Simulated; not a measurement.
All-electron atom: Cn I in [Rn] 5f14 6d10 7s2 (a chosen configuration; the ground configuration is not known). All-electron calculation, scalar-relativistic Kohn-Sham, PBE, spin-polarised, spherical densities, point nucleus. Program: a radial shooting solver on a logarithmic mesh with Libxc functionals.

Radial electron density D(r) = 4 pi r^2 rho(r):

```
   r/bohr * D(r) (the largest magnitude, 234, reaches the edge; | marks zero)
0.0008349 |             *
 0.001131 |                  *
 0.001546 |                       *
 0.002112 |                              *
 0.002885 |                                   *
 0.003941 |                                        *
 0.005385 |                                         *
 0.007298 |                                       *
  0.00997 |                                   *
  0.01362 |                                  *
  0.01861 |                                         *
  0.02542 |                                                    *
  0.03473 |                                                     *
  0.04707 |                                             *
   0.0643 |                                             *
  0.08784 |                                                      *
     0.12 |                                             *
   0.1639 |                                     *
    0.224 |                                          *
   0.3035 |                         *
   0.4147 |                *
   0.5665 |                *
    0.774 |         *
    1.057 |     *
    1.433 |  *
    1.958 | *
    2.675 |*
    3.654 *
    4.992 *
    6.819 *
```

D(r) has 5 maxima, at r = 0.00513, 0.0308, 0.0907, 0.213, 0.491 bohr, and minima at 0.0122, 0.0552, 0.154, 0.405 bohr, inside which lie 1.78, 10.51, 30.17, 62.79 electrons.

Run time: the run behind this took 0.44 s (wall time) on one thread (processor not recorded).
